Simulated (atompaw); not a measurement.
# PBE PAW (atompaw) dataset for U (Z = 92), scalar-relativistic all-electron reference.

atompaw 4.2.0.5 was run on this input:

```
U 92
GGA-PBE scalarrelativistic loggrid 2001 logderivrange -6 5 276
7 7 6 5 0 0
7 0 0
7 1 0
6 2 1
5 3 3
0 0 0
c
c
c
c
c
v
v
c
c
c
c
v
v
c
c
c
v
c
v
3
3.00 2.35 2.95 2.45
n
n
y
-0.4
n
y
-0.65
n
custom rrkj vanderbiltortho besselshape
4 0 troulliermartins
1.80
2.35
1.95
3.00
3.00
3.00
3.00
3.00
PWSCFOUT
UPFDX 0.0125d0 UPFXMIN -7.d0 UPFZMESH 92.d0
END
```

Command:

```bash
atompaw < U.input > U.log
```

Output (summary file):

```
Completed calculations for U (AE)

 Exchange-correlation type: GGA, Perdew-Burke-Ernzerhof

 Radial integration grid is logarithmic
 r0 =   7.5405733E-05 h =   6.9373274E-03   n =      2001 rmax =   8.0000000E+01

 Scalar relativistic calculation

 AEatom converged in  35 iterations
   nz     =  92.00
   delta  =       1.603168533336E-15

 All Electron Orbital energies:
  n  l      occupancy      energy
  1  0      2.0000000E+00 -8.5349629E+03
  2  0      2.0000000E+00 -1.5965870E+03
  3  0      2.0000000E+00 -4.0382636E+02
  4  0      2.0000000E+00 -1.0362906E+02
  5  0      2.0000000E+00 -2.3766092E+01
  6  0      2.0000000E+00 -4.4803298E+00
  7  0      0.0000000E+00 -1.0956815E+00
  2  1      6.0000000E+00 -1.3255975E+03
  3  1      6.0000000E+00 -3.2864338E+02
  4  1      6.0000000E+00 -7.9084714E+01
  5  1      6.0000000E+00 -1.6190406E+01
  6  1      6.0000000E+00 -2.6663527E+00
  7  1      0.0000000E+00 -7.4359721E-01
  3  2      1.0000000E+01 -2.6366885E+02
  4  2      1.0000000E+01 -5.4460057E+01
  5  2      1.0000000E+01 -8.2350208E+00
  6  2      1.0000000E+00 -1.0422296E+00
  4  3      1.4000000E+01 -2.8359357E+01
  5  3      3.0000000E+00 -1.2005273E+00

 Total energy
   Total                    :   -55956.74766639517475

 ---
 Completed calculations for U (SC)

 Exchange-correlation type: GGA, Perdew-Burke-Ernzerhof

 Radial integration grid is logarithmic
 r0 =   7.5405733E-05 h =   6.9373274E-03   n =      2001 rmax =   8.0000000E+01

 Scalar relativistic calculation

 SCatom converged in   4 iterations
   nz     =  92.00
   delta  =       3.077836097475E-17

 Valence Electron Orbital energies:
  n  l      occupancy      energy
   6  0      2.0000000E+00 -4.4803298E+00
   7  0      0.0000000E+00 -1.0956815E+00
   6  1      6.0000000E+00 -2.6663527E+00
   7  1      0.0000000E+00 -7.4359721E-01
   6  2      1.0000000E+00 -1.0422296E+00
   5  3      3.0000000E+00 -1.2005273E+00

 Total energy
   Total                    :   -55956.74766637964785
   Valence                  :    -1026.48920419119713

 PAW parameters:
       lmax =            3
         rc =    3.0061092232255393
        irc =         1528
   rc_shape =    2.3580459115919594
    rc_vloc =    2.9646874698965986
    rc_core =    2.4582716967042115
   Vloc: Norm-conserving Troullier-Martins with l= 4;e=   0.0000E+00
   Projector type: RRKJ pseudization + Vanderbilt ortho.
   Bessel compensation charge shape zeroed at   2.3580E+00

 Number of basis functions     8
 No.   n  nodes  l      Energy         Cp coeff         Occ
  1    6    5    0   -0.4480330E+01  0.3889651E+01  0.2000000E+01
  2    7    6    0   -0.1095682E+01  0.8361359E+01  0.0000000E+00
  3    6    4    1   -0.2666353E+01 -0.3473198E+01  0.6000000E+01
  4    7    5    1   -0.7435972E+00 -0.3870772E+01  0.0000000E+00
  5    6    3    2   -0.1042230E+01  0.2500684E+03  0.1000000E+01
  6  999    4    2   -0.4000000E+00  0.6910369E+01  0.0000000E+00
  7    5    1    3   -0.1200527E+01 -0.9577039E+02  0.3000000E+01
  8  999    2    3   -0.6500000E+00  0.1540681E+03  0.0000000E+00

 Eigenvalues of overlap operator (in the basis of projectors):
    1        7.45598003E-02
    2        8.08978663E-02
    3        1.07643874E-01
    4        3.84979306E+00
    5        1.50431279E+01
    6        2.14450993E+01
    7        1.07320713E+02
    8        1.12120025E+07

 Orbital leakage outside PAW augmentation regions
   orb  is_core?  %out_of_sphere
   1 0    T           0.00
   2 0    T           0.00
   3 0    T           0.00
   4 0    T           0.00
   5 0    T           0.00
   6 0    F           0.51
   7 0    F          68.08
   2 1    T           0.00
   3 1    T           0.00
   4 1    T          -0.00
   5 1    T           0.00
   6 1    F           3.90
   7 1    F          88.53
   3 2    T           0.00
   4 2    T          -0.00
   5 2    T           0.00
   6 2    F          34.75
   4 3    T           0.00
   5 3    F           3.42

 Summary of PAW energies
   Total valence energy     :  -1026.48920619656519
   Smooth energy            :     37.98444827877352
   One center               :  -1064.47365447533866
   Smooth kinetic           :     24.46293206743041
   Vloc energy              :      2.20293872611550
   Smooth exch-corr         :    -13.19108359743872
   One-center xc            :   -929.87253594054243
```

The run took about 23 s on one core of a shared server CPU.
